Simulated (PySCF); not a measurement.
## Spinor energies of Pa⁷²⁺ (protactinium, charge +72)

Start: [Ar] 3d1; 3d3/2 filled at m_j = +3/2. Calculated with PySCF 2.14 in an even-tempered Gaussian basis (15 s from 27 bohr⁻², ratio 2.8; 13 p from 35 bohr⁻², ratio 2.8; 8 d from 35 bohr⁻², ratio 2.8; 3 f from 110 bohr⁻², ratio 3): generalised Hartree-Fock with the X2C-1e Hamiltonian and a Gaussian nucleus; one run each with spin-orbit coupling (SO) switched off, then screened by Boettger's factors.

```tsv
spinor shell	electrons	ε, spin-free (eV)	ε, screened SO (eV)	weight of nominal j (screened SO)	rms radius, screened SO (bohr)
1s1/2	2	-119354.1	-119281.2	1.000	0.0155
2s1/2	2	-27141.2	-27117.3	1.000	0.0624
2p1/2	2	-23670.8	-26381.4	1.000	0.0522
2p3/2	4	-23670.8	-22693.3	1.000	0.0613
3s1/2	2	-10570.2	-10562.8	1.000	0.154
3p1/2	2	-9558.0	-10272.5	1.000	0.145
3p3/2	4	-9558.0	-9292.6	1.000	0.161
3d3/2	1	-8848.8	-8970.3	1.000	0.136
```

```json
{"quantity": "E (hartree)", "spin-free": "-21057.88306", "screened SO": "-21137.23457"}
{"quantity": "M_J", "spin-free": "3/2", "screened SO": "3/2"}
{"quantity": "⟨J²⟩", "spin-free": "3.979", "screened SO": "3.750"}
{"quantity": "⟨L²⟩", "spin-free": "6.000", "screened SO": "6.150"}
{"quantity": "⟨S²⟩", "spin-free": "0.750", "screened SO": "0.900"}
```

Each row is a mean over spinors that exchange with the open shell spreads, by up to 34.297 eV (3p1/2).

Breit and QED terms are absent; they matter most for the inner s and p1/2 levels.

Densities and radii are taken from the X2C orbitals without a picture-change correction, which distorts them close to the nucleus.

Without spin-orbit coupling the j labels of p, d and f shells carry no meaning; the spin-free column gives the mean over the occupied spinors of each nl shell, and its ⟨J²⟩ belongs to a mixture of degenerate components.
